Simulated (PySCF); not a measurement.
# Working out the ionisation energy of Po²⁺

Po²⁺ [Xe] 4f14 5d10 6s2 6p2 (3P) → Po³⁺ [Xe] 4f14 5d10 6s2 6p1 (2P). Computed with PySCF 2.14 in aug-cc-pwCVTZ-PP with ECP60MDF (8s7p6d4f1g, 96 functions), with a scalar-relativistic core potential. Frozen: nothing. Energies in hartree (1 hartree = 27.21139 eV):

| part | Po²⁺ (lower) | Po³⁺ (upper) |
| --- | --- | --- |
| UHF | -235.818072 | -234.877222 |
| MP2 opposite-spin | -0.481831 | -0.470863 |
| MP2 same-spin | -0.253768 | -0.242275 |

Q: What does Hartree-Fock give?

A: (-234.877222) − (-235.818072) = 0.940850 hartree = 25.602 eV.

Q: What do MP2 and SCS-MP2 (6/5 opposite-spin, 1/3 same-spin) give?

A: The opposite-spin parts differ by 0.298 eV and the same-spin parts by 0.313 eV. MP2: 25.602 + (0.298) + (0.313) = 26.213 eV. SCS-MP2: 25.602 + 1.2 × (0.298) + (0.313)/3 = 26.064 eV.

Reference: 27.3 ± 0.7 eV (semi-empirical (NIST evaluation); NIST Atomic Spectra Database, ionization energies), between the lowest levels; spin-orbit coupling is absent from the calculation.

What remains against the reference includes basis incompleteness and correlation beyond second order.
